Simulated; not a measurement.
Results of a calculation; reference values are marked as such.
Species: Mc45+. Configuration: [Xe] 4f14 5d2 (not the ground configuration). Level of theory: scalar-relativistic Kohn-Sham, PBEsol, spin-polarised, spherical densities, point nucleus; open shells are filled with parallel spins first (spin-orbit coupling, left out, can overturn this in heavy ions) (a radial shooting solver on a logarithmic mesh with Libxc functionals).

Normalised radial functions P(r) = r R(r), r in bohr:

| r | 5s up | 5d down |
|---|---|---|
| 0.0009499 | 0.3668 | 0.0001 |
| 0.00108 | 0.3838 | 0.0001 |
| 0.001237 | 0.4010 | 0.0002 |
| 0.001406 | 0.4162 | 0.0003 |
| 0.001598 | 0.4297 | 0.0004 |
| 0.001816 | 0.4411 | 0.0006 |
| 0.002064 | 0.4496 | 0.0008 |
| 0.002346 | 0.4545 | 0.0011 |
| 0.002688 | 0.4546 | 0.0015 |
| 0.003055 | 0.4489 | 0.0021 |
| 0.003472 | 0.4364 | 0.0029 |
| 0.003946 | 0.4160 | 0.0040 |
| 0.004485 | 0.3863 | 0.0055 |
| 0.005138 | 0.3434 | 0.0078 |
| 0.005839 | 0.2910 | 0.0107 |
| 0.006637 | 0.2264 | 0.0147 |
| 0.007543 | 0.1492 | 0.0201 |
| 0.008573 | 0.0596 | 0.0274 |
| 0.009822 | -0.0475 | 0.0380 |
| 0.01116 | -0.1570 | 0.0514 |
| 0.01269 | -0.2705 | 0.0691 |
| 0.01442 | -0.3822 | 0.0922 |
| 0.01639 | -0.4841 | 0.1221 |
| 0.01878 | -0.5709 | 0.1629 |
| 0.02134 | -0.6205 | 0.2112 |
| 0.02426 | -0.6269 | 0.2703 |
| 0.02757 | -0.5794 | 0.3406 |
| 0.03133 | -0.4705 | 0.4217 |
| 0.03561 | -0.2985 | 0.5112 |
| 0.0408 | -0.0548 | 0.6102 |
| 0.04637 | 0.2121 | 0.6988 |
| 0.0527 | 0.4827 | 0.7710 |
| 0.0599 | 0.7139 | 0.8117 |
| 0.06808 | 0.8560 | 0.8034 |
| 0.07799 | 0.8573 | 0.7212 |
| 0.08864 | 0.6863 | 0.5607 |
| 0.1007 | 0.3498 | 0.3155 |
| 0.1145 | -0.1085 | -0.0024 |
| 0.1301 | -0.6013 | -0.3615 |
| 0.1491 | -1.0298 | -0.7294 |
| 0.1695 | -1.2149 | -0.9913 |
| 0.1926 | -1.0998 | -1.0993 |
| 0.2189 | -0.6694 | -0.9994 |
| 0.2488 | 0.0024 | -0.6743 |
| 0.285 | 0.8120 | -0.1206 |
| 0.324 | 1.4708 | 0.5040 |
| 0.3682 | 1.8719 | 1.1014 |
| 0.4185 | 1.9436 | 1.5433 |
| 0.4756 | 1.7176 | 1.7383 |
| 0.5406 | 1.3076 | 1.6644 |
| 0.6193 | 0.8306 | 1.3550 |
| 0.7039 | 0.4606 | 0.9628 |
| 0.8 | 0.2155 | 0.5889 |
| 0.9093 | 0.0837 | 0.3060 |
| 1.033 | 0.0264 | 0.1328 |
| 1.184 | 0.0060 | 0.0439 |
| 1.346 | 0.0011 | 0.0123 |
| 1.529 | 0.0002 | 0.0027 |

5s up: eigenvalue -2386.5 eV, 4 radial nodes at r = 0.00926, 0.0419, 0.111, 0.249 bohr, <r> = 0.406 bohr, 90 % of the charge inside 0.566 bohr. 5d down (empty): eigenvalue -1726.9 eV, 2 radial nodes at r = 0.114, 0.292 bohr, <r> = 0.489 bohr, 90 % of the charge inside 0.690 bohr.

Timing: the run behind this needed 0.39 s of wall time on one thread (processor not recorded).
